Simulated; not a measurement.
The numbers below are computed, except where a source is named.
Ra, 88 electrons, occupied as [Rn] 7s2. Code: a radial shooting solver on a logarithmic mesh with Libxc functionals. Model: scalar-relativistic Kohn-Sham, PBEsol, spin-unpolarised, spherical densities, point nucleus.

Radial electron density D(r) = 4 pi r^2 rho(r):

```
   r/bohr * D(r) (the largest magnitude, 164, reaches the edge; | marks zero)
0.0009413 |    *
 0.001317 |        *
 0.001843 |            *
 0.002579 |                  *
 0.003609 |                         *
 0.005051 |                                 *
 0.007068 |                                       *
  0.00989 |                                         *
  0.01384 |                                      *
  0.01937 |                                    *
   0.0271 |                                          *
  0.03792 |                                                      *
  0.05307 |                                                      *
  0.07426 |                                             *
   0.1039 |                                                  *
   0.1454 |                                                  *
   0.2035 |                                 *
   0.2847 |                                    *
   0.3984 |                              *
   0.5575 |             *
   0.7802 |          *
    1.092 |     *
    1.528 |  *
    2.138 | *
    2.992 |*
    4.186 *
    5.858 *
    8.197 *
    11.47 *
```

D(r) has 4 maxima, at r = 0.00935, 0.0452, 0.126, 0.313 bohr, and minima at 0.0185, 0.0798, 0.224 bohr, inside which lie 1.85, 10.90, 30.09 electrons.

Time and hardware: the run behind this needed 0.19 s of wall time on one thread (processor not recorded).
